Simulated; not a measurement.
The numbers below are computed, except where a source is named.
Valence configurations of Lv I (all share [Rn]). Level of theory: Dirac Kohn-Sham, BLYP, spin-unpolarised, spherical densities, point nucleus; open shells fill j = l - 1/2 first (a radial shooting solver on a logarithmic mesh with Libxc functionals). Order these by energy: 5f14 6d9 7s2 7p5; 5f14 6d10 7s2 7p4; 5f14 6d10 7s1 7p5; 5f14 6d10 7p6; 5f13.5 6d10 7s2 7p4.5; 5f14 6d9.5 7s2 7p4.5; 5f13 6d10 7s2 7p5; 5f12 6d10 7s2 7p6; 5f14 6d8 7s2 7p6.

Answer. From the lowest, in eV above it: 5f14 6d10 7s2 7p4 0.000; 5f14 6d9.5 7s2 7p4.5 9.623; 5f14 6d10 7s1 7p5 17.436; 5f14 6d9 7s2 7p5 19.917; 5f14 6d10 7p6 35.857; 5f14 6d8 7s2 7p6 42.478; 5f13.5 6d10 7s2 7p4.5 58.560; 5f13 6d10 7s2 7p5 119.98; 5f12 6d10 7s2 7p6 251.50. A standard periodic table (an extrapolation for this element) lists [Rn] 5f14 6d10 7s2 7p4 as the ground configuration; this level of theory agrees among the configurations tried. The energies are those of spherical spin-averaged densities, not of single terms.

Timing: 9 timed runs behind this needed 0.25 to 0.27 s of wall time each (median 0.26 s), on one thread (processor not recorded).
